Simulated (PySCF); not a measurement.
# How methods differ on the ionisation energy of Po⁺

Po⁺ [Xe] 4f14 5d10 6s2 6p3 (4S) → Po²⁺ [Xe] 4f14 5d10 6s2 6p2 (3P), as a difference of total energies. All numbers are calculated (PySCF 2.14, scalar relativity through the core potential, in aug-cc-pVDZ-PP with ECP60MDF). Correlated levels: valence: 5s2 5p6 5d10 frozen. The calculations carry no spin-orbit coupling.

```csv
method,ionisation energy (eV)
UHF,17.470
r2SCAN,18.069
PBE,17.844
MP2 (valence),17.719
SCS-MP2 (valence),17.631
CCSD (valence),17.713
CCSD(T) (valence),17.718
```

Task: How much does correlation contribute at CCSD(T) (valence)?

Result: 17.718 − (17.470) = 0.248 eV, measured against UHF.

Spin-orbit coupling is strong in these open shells (close to jj coupling). The scalar numbers leave it out and a first-order estimate fails, so it can dominate the gap to the real levels.

Errors of the correlated levels include the incompleteness of this basis and the frozen core.

For comparison: 19.3 ± 1.7 eV (semi-empirical (NIST evaluation); NIST Atomic Spectra Database, ionization energies).
